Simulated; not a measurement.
Nudged elastic band run: C₂H₄BN

Input file:

```yaml
crystal:
  periodic: [false, false, false]
  atoms:
    - { symbol: B, position_ang: [-0.711775, 1.240056, -0.486506] }
    - { symbol: "N", position_ang: [0.185931, 0.163808, -0.586763] }
    - { symbol: C, position_ang: [0.426977, -0.776746, 0.340516] }
    - { symbol: C, position_ang: [0.657362, -1.638605, 1.171882] }
    - { symbol: H, position_ang: [-0.790358, 1.992805, -1.439154] }
    - { symbol: H, position_ang: [-1.357622, 1.363799, 0.535376] }
    - { symbol: H, position_ang: [0.734348, 0.055128, -1.451767] }
    - { symbol: H, position_ang: [0.855146, -2.400255, 1.916417] }
basis:
  gaussian: { orbitals: def2-SVP }
hamiltonian:
  xc: lda
neb:
  order_check: false
  images: 9
  f_tol: 0.05
  max_iterations: 60
  final_atoms:
    - { symbol: B, position_ang: [-0.71154518, 1.23968749, -0.48596551] }
    - { symbol: "N", position_ang: [0.18587337, 0.16344637, -0.58756922] }
    - { symbol: C, position_ang: [0.42728463, -0.77685445, 0.33974692] }
    - { symbol: C, position_ang: [0.65735698, -1.63811378, 1.17178937] }
    - { symbol: H, position_ang: [-1.35499781, 1.36394213, 0.53732822] }
    - { symbol: H, position_ang: [-0.79190106, 1.99148236, -1.43921633] }
    - { symbol: H, position_ang: [0.73294168, 0.05519713, -1.45348302] }
    - { symbol: H, position_ang: [0.85499638, -2.39879727, 1.91737056] }
  initial_path:
    images:
      - { positions_ang: [[-0.711775, 1.240056, -0.486506], [0.185931, 0.163808, -0.586763], [0.426977, -0.776746, 0.340516], [0.657362, -1.638605, 1.171882], [-0.790358, 1.992805, -1.439154], [-1.357622, 1.363799, 0.535376], [0.734348, 0.055128, -1.451767], [0.855146, -2.400255, 1.916417]] }
      - { positions_ang: [[-0.717596, 1.23151996, -0.48794596], [0.21562171, 0.19470804, -0.56048499], [0.4310672, -0.77343085, 0.33979555], [0.63450859, -1.65628775, 1.14522085], [-0.95525967, 1.78653691, -1.39868782], [-1.23415768, 1.5175185, 0.47008609], [0.8158564, 0.13321893, -1.37224467], [0.80996844, -2.43379374, 1.86426196]] }
      - { positions_ang: [[-0.723417, 1.22298393, -0.48938592], [0.24531242, 0.22560808, -0.53420699], [0.43515739, -0.77011569, 0.33907511], [0.61165518, -1.67397051, 1.11855969], [-1.12016133, 1.58026882, -1.35822163], [-1.11069335, 1.67123801, 0.40479618], [0.89736479, 0.21130986, -1.29272235], [0.76479089, -2.46733248, 1.81210691]] }
      - { positions_ang: [[-0.72923799, 1.21444789, -0.49082589], [0.27500314, 0.25650812, -0.50792898], [0.43924759, -0.76680054, 0.33835466], [0.58880177, -1.69165326, 1.09189854], [-1.285063, 1.37400073, -1.31775545], [-0.98722903, 1.82495751, 0.33950627], [0.97887319, 0.28940078, -1.21320002], [0.71961333, -2.50087123, 1.75995187]] }
      - { positions_ang: [[-0.73505899, 1.20591185, -0.49226585], [0.30469385, 0.28740816, -0.48165097], [0.44333778, -0.76348539, 0.33763421], [0.56594837, -1.70933602, 1.06523738], [-1.44996466, 1.16773264, -1.27728927], [-0.8637647, 1.97867701, 0.27421636], [1.06038158, 0.36749171, -1.1336777], [0.67443578, -2.53440997, 1.70779683]] }
      - { positions_ang: [[-0.74087999, 1.19737582, -0.49370581], [0.33438456, 0.3183082, -0.45537297], [0.44742798, -0.76017024, 0.33691376], [0.54309496, -1.72701877, 1.03857623], [-1.61486633, 0.96146454, -1.23682309], [-0.74030038, 2.13239652, 0.20892646], [1.14188998, 0.44558264, -1.05415537], [0.62925822, -2.56794871, 1.65564179]] }
      - { positions_ang: [[-0.73501303, 1.20583815, -0.49215775], [0.30468232, 0.28733584, -0.48181222], [0.44339931, -0.76350708, 0.3374804], [0.56594736, -1.70923777, 1.06521886], [-1.56289262, 1.04196006, -0.88199282], [-0.75062051, 2.10421369, -0.1207021], [1.06010032, 0.36750554, -1.1340209], [0.67440585, -2.53411842, 1.70798754]] }
      - { positions_ang: [[-0.72914606, 1.21430049, -0.49060969], [0.27498009, 0.25636347, -0.50825147], [0.43937064, -0.76684392, 0.33804703], [0.58879977, -1.69145677, 1.09186149], [-1.51091892, 1.12245558, -0.52716256], [-0.76094065, 2.07603085, -0.45033066], [0.97831066, 0.28942844, -1.21388643], [0.71955348, -2.50028813, 1.76033329]] }
      - { positions_ang: [[-0.7232791, 1.22276282, -0.48906163], [0.24527785, 0.2253911, -0.53469072], [0.43534197, -0.77018076, 0.33861366], [0.61165217, -1.67367577, 1.11850412], [-1.45894521, 1.2029511, -0.1723323], [-0.77126078, 2.04784802, -0.77995921], [0.896521, 0.21135133, -1.29375196], [0.76470112, -2.46645785, 1.81267905]] }
      - { positions_ang: [[-0.71741214, 1.23122516, -0.48751357], [0.21557561, 0.19441874, -0.56112997], [0.4313133, -0.7735176, 0.33918029], [0.63450458, -1.65589477, 1.14514674], [-1.40697151, 1.28344662, 0.18249796], [-0.78158092, 2.01966519, -1.10958777], [0.81473134, 0.13327423, -1.37361749], [0.80984875, -2.43262756, 1.8650248]] }
      - { positions_ang: [[-0.71154518, 1.23968749, -0.48596551], [0.18587337, 0.16344637, -0.58756922], [0.42728463, -0.77685445, 0.33974692], [0.65735698, -1.63811378, 1.17178937], [-1.35499781, 1.36394213, 0.53732822], [-0.79190106, 1.99148236, -1.43921633], [0.73294168, 0.05519713, -1.45348302], [0.85499638, -2.39879727, 1.91737056]] }
```

Run as:

```bash
$ dft run input.yaml --threads 1 --pin off --max-ram 2048MiB --backend cpu --events-out ev --progress --plain --runs-dir out
```

Output, in part (warnings, iteration lines, the closing report on the highest movable image, with atoms numbered from 0):

```
NEB end point (image 0): max|allowed force component| = 4.128e-3 eV/Å (the criterion of neb.relax_end_points is 1.000e-2)
NEB end point (image 10): max|allowed force component| = 4.787e-3 eV/Å (the criterion of neb.relax_end_points is 1.000e-2)
NEB iter   1: max|band force component| = 3.096e1 eV/Å  barrier→ = 8.8507 eV  barrier← = 8.8507 eV  Δτ_max = 0.1975 Å  (283 SCF iters)
NEB iter   2: max|band force component| = 8.560e0 eV/Å  barrier→ = 2.8040 eV  barrier← = 2.8040 eV  Δτ_max = 0.1972 Å  (296 SCF iters)
NEB iter   3: max|band force component| = 4.409e0 eV/Å  barrier→ = 1.4829 eV  barrier← = 1.4829 eV  Δτ_max = 0.2000 Å  (284 SCF iters)
NEB iter   4: max|band force component| = 1.848e0 eV/Å  barrier→ = 1.4435 eV  barrier← = 1.4435 eV  Δτ_max = 0.0945 Å  (265 SCF iters)
NEB iter   5: max|band force component| = 6.674e-1 eV/Å  barrier→ = 1.4441 eV  barrier← = 1.4441 eV  Δτ_max = 0.0663 Å  (263 SCF iters)
NEB iter   6: max|band force component| = 4.618e-1 eV/Å  barrier→ = 1.4247 eV  barrier← = 1.4247 eV  CI = image 5  Δτ_max = 0.1006 Å  (268 SCF iters)
NEB iter   7: max|band force component| = 2.739e-1 eV/Å  barrier→ = 1.4019 eV  barrier← = 1.4019 eV  CI = image 5  Δτ_max = 0.1217 Å  (261 SCF iters)
NEB iter   8: max|band force component| = 3.052e-1 eV/Å  barrier→ = 1.3785 eV  barrier← = 1.3785 eV  CI = image 5  Δτ_max = 0.0607 Å  (261 SCF iters)
NEB iter   9: max|band force component| = 2.388e-1 eV/Å  barrier→ = 1.3665 eV  barrier← = 1.3665 eV  CI = image 5  Δτ_max = 0.1216 Å  (262 SCF iters)
NEB iter  10: max|band force component| = 1.756e-1 eV/Å  barrier→ = 1.3466 eV  barrier← = 1.3466 eV  CI = image 5  Δτ_max = 0.2000 Å  (263 SCF iters)
NEB iter  11: max|band force component| = 1.273e-1 eV/Å  barrier→ = 1.3267 eV  barrier← = 1.3268 eV  CI = image 5  Δτ_max = 0.1188 Å  (271 SCF iters)
NEB iter  12: max|band force component| = 2.003e-1 eV/Å  barrier→ = 1.3299 eV  barrier← = 1.3299 eV  CI = image 5  Δτ_max = 0.0299 Å  (267 SCF iters)
NEB iter  13: max|band force component| = 1.688e-1 eV/Å  barrier→ = 1.3283 eV  barrier← = 1.3283 eV  CI = image 5  Δτ_max = 0.0217 Å  (273 SCF iters)
NEB iter  14: max|band force component| = 5.408e-2 eV/Å  barrier→ = 1.3264 eV  barrier← = 1.3264 eV  CI = image 5  Δτ_max = 0.0078 Å  (270 SCF iters)
NEB iter  15: max|band force component| = 2.464e-2 eV/Å  barrier→ = 1.3263 eV  barrier← = 1.3263 eV  CI = image 5  Δτ_max = 0.0000 Å  (478 SCF iters)
Total energy: -4259.40971092 eV, -156.5304197447 hartree
Atom 0 at    -0.657750     0.988588    -0.328627 Å, force     0.009200    -0.007206     0.000080 eV/Å
Atom 1 at     0.708792     0.496104    -0.585609 Å, force    -0.009764     0.001846    -0.004443 eV/Å
Atom 2 at     0.602351    -0.594920     0.156789 Å, force     0.016974     0.002944    -0.009109 eV/Å
Atom 3 at     0.319453    -1.505559     0.936772 Å, force    -0.024757     0.007100     0.008906 eV/Å
Atom 4 at    -1.607681     0.406264    -0.833517 Å, force    -0.001208     0.002042    -0.002418 eV/Å
Atom 5 at    -0.814107     1.951393     0.408218 Å, force     0.000444    -0.003408     0.003960 eV/Å
Atom 6 at     1.354942     0.573385    -1.373921 Å, force    -0.000348     0.000343     0.003211 eV/Å
Atom 7 at     0.094011    -2.315266     1.619896 Å, force     0.009459    -0.003662    -0.000187 eV/Å
Dipole moment:     0.209073    -0.027756    -0.218307 e Å
```

The run converged. A vibrational analysis at the climbing image gives one clearly imaginary mode, 625i cm⁻¹: a first-order saddle point.

Final band (atoms are numbered from 1 in the order of the input):

```
image  path coordinate (Å)  energy (eV)  dihedral H5–B1–N2–C3 (°)
    0                 0.00         0.00                       180
    1                 0.59         0.12                      -160
    2                 1.18         0.45                      -136
    3                 1.77         0.87                      -113
    4                 2.36         1.12                       -92
    5                 2.95         1.33                       -72
    6                 3.44         1.08                       -62
    7                 3.93         0.65                       -45
    8                 4.42         0.30                       -28
    9                 4.91         0.07                       -13
   10                 5.40         0.00                         0
```

The run took 2.4 min on 1 thread of Arm Neoverse V1 (shared host), peak memory 0.24 GiB.
